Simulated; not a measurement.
`[Cl][Ga-]1([Cl])[O]C=CC=[O+]1` + HI → `[Cl][Ga]([Cl])[I]` + `O=C/C=C\O` at 500 K and 1 bar (ligand exchange at a Ga–O bond).

Gas-phase electronic energies from the program, PBE0-D4/def2-TZVP geometries. CBS: MP2 limit from def2 TZ/QZ plus the TZ coupled-cluster correction, frozen cores. def2 core potentials past Kr. For Ga, I outer-core shells are correlated without core-valence functions, which leaves a few kJ/mol of doubt a bond. Scalar relativity is left out up to krypton. One conformer a species, not always the lowest.

| species | CCSD(T)/CBS energy (Eh) | H − E (kJ/mol) | S (J/(mol·K)) |
| --- | --- | --- | --- |
| `[Cl][Ga-]1([Cl])[O]C=CC=[O+]1` | -3109.96110 | 218.1 | 481.5 |
| HI | -298.03592 | 28.6 | 221.6 |
| `[Cl][Ga]([Cl])[I]` | -3141.09973 | 42.9 | 395.6 |
| `O=C/C=C\O` | -266.88308 | 210.8 | 335.2 |

H − E and S are ideal-gas, rigid-rotor, harmonic terms from PBE0-D4/def2-TZVP, for one conformer and one mirror image of each species. 1 Eh = 2625.50 kJ/mol, R = 8.31446 J/(mol·K).

Question: By hand: ΔE, ΔH, ΔS and ΔG.

Answer: ΔE = (-3141.09973) + (-266.88308) − (-3109.96110) − (-298.03592) = 0.01421 Eh = 37.3 kJ/mol. Δ(H − E) = 42.9 + 210.8 − 218.1 − 28.6 = 7.0, so ΔH = 44.3 kJ/mol. ΔS = 395.6 + 335.2 − 481.5 − 221.6 = 27.7 J/(mol·K). ΔG = 44.3 − 500 × (27.7)/1000 = 30.4 kJ/mol.

Question: By hand: the equilibrium constant, and the temperature at which ΔG would vanish if ΔH and ΔS stayed fixed.

Answer: log₁₀ K = −ΔG/(RT ln 10) = -3.2. ΔG = 0 at ΔH/ΔS = 1599 K.

ΔH outweighs TΔS. A doubt of 5 kJ/mol in ΔE shifts log₁₀ K by 0.5 here. Other conformers and mirror images would add mixing entropy, several J/(mol·K) or more a flexible species. Modes under 60 cm⁻¹, often nearly free rotors, make the harmonic entropy too high. These are equilibria of isolated gas molecules and say nothing of rates. Largest T1 diagnostic: 0.018 (customary marks: 0.02 for closed shells, 0.045 for open ones).

Wall-clock times of runs on species here (2 to 11 atoms): PBE0-D4/def2-TZVP relaxation (4 runs), 2 to 21 s each on 2 to 4 threads, plus one NVIDIA H100 GPU for one of the runs; PBE0-D4/def2-TZVP vibrational analysis (4 runs), 3.6 s to 3 min each on 2 to 4 threads, plus one NVIDIA H100 GPU for one of the runs. The processor was Intel Xeon 6975P-C (where recorded). Some hosts and some GPUs were shared, and the program was a development build.
